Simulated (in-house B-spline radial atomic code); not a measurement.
Spin-orbit splittings of orbital energies (j = l + 1/2 less j = l - 1/2) and ratios of mean radii (lower j over upper j) along the 80-electron series, configuration [Xe] 4f14 5d10 6s2. Computed with a radial B-spline atomic code at the basis-set limit: Dirac-Hartree-Fock, average of the configuration, finite nuclei.

| ion | Z | splitting of 4f (eV) | radius ratio of 4f | splitting of 5p (eV) | radius ratio of 5p | splitting of 4d (eV) | radius ratio of 4d |
| --- | --- | --- | --- | --- | --- | --- | --- |
| Fr7+ | 87 | 7.8079 | 0.98611 | 36.846 | 0.91292 | 32.17 | 0.97285 |
| Ra8+ | 88 | 8.4219 | 0.98596 | 40.291 | 0.9122 | 34.256 | 0.97239 |
| Ac9+ | 89 | ? | ? | ? | ? | ? | ? |
| Th10+ | 90 | ? | ? | ? | ? | ? | ? |
| Pa11+ | 91 | 10.478 | 0.98543 | 52.171 | 0.90937 | 41.161 | 0.97094 |
| U12+ | 92 | 11.238 | 0.98523 | 56.687 | 0.90823 | 43.691 | 0.97044 |
| Np13+ | 93 | 12.039 | 0.98502 | 61.508 | 0.90699 | 46.342 | 0.96993 |
| Pu14+ | 94 | ? | ? | ? | ? | ? | ? |
| Am15+ | 95 | 13.764 | 0.98457 | 72.115 | 0.90426 | 52.02 | 0.9689 |
| Cm16+ | 96 | 14.692 | 0.98434 | 77.941 | 0.90275 | 55.056 | 0.96836 |

Q: Fill in the row of Ac9+.

A: splitting of 4f (eV): 9.0707; radius ratio of 4f: 0.98579; splitting of 5p (eV): 43.986; radius ratio of 5p: 0.91137; splitting of 4d (eV): 36.447; radius ratio of 4d: 0.97191.

Q: Fill in the row of Th10+.

A: splitting of 4f (eV): 9.7556; radius ratio of 4f: 0.98561; splitting of 5p (eV): 47.94; radius ratio of 5p: 0.91042; splitting of 4d (eV): 38.747; radius ratio of 4d: 0.97143.

Q: Fill in the row of Pu14+.

A: splitting of 4f (eV): 12.88; radius ratio of 4f: 0.9848; splitting of 5p (eV): 66.643; radius ratio of 5p: 0.90567; splitting of 4d (eV): 49.117; radius ratio of 4d: 0.96942.

Q: With what power of Z does the column «splitting of 4d (eV)» change over this range?

A: A fit of the logarithm of its size against log Z from Z = 87 to 96 has slope 5.46. An unscreened hydrogenic electron would give 4 at low Z; screening and relativity both raise the apparent power.

Time and hardware: 10 timed runs behind this took 1.2 to 2.2 s of wall time each (median 1.5 s), on one thread (processor not recorded).
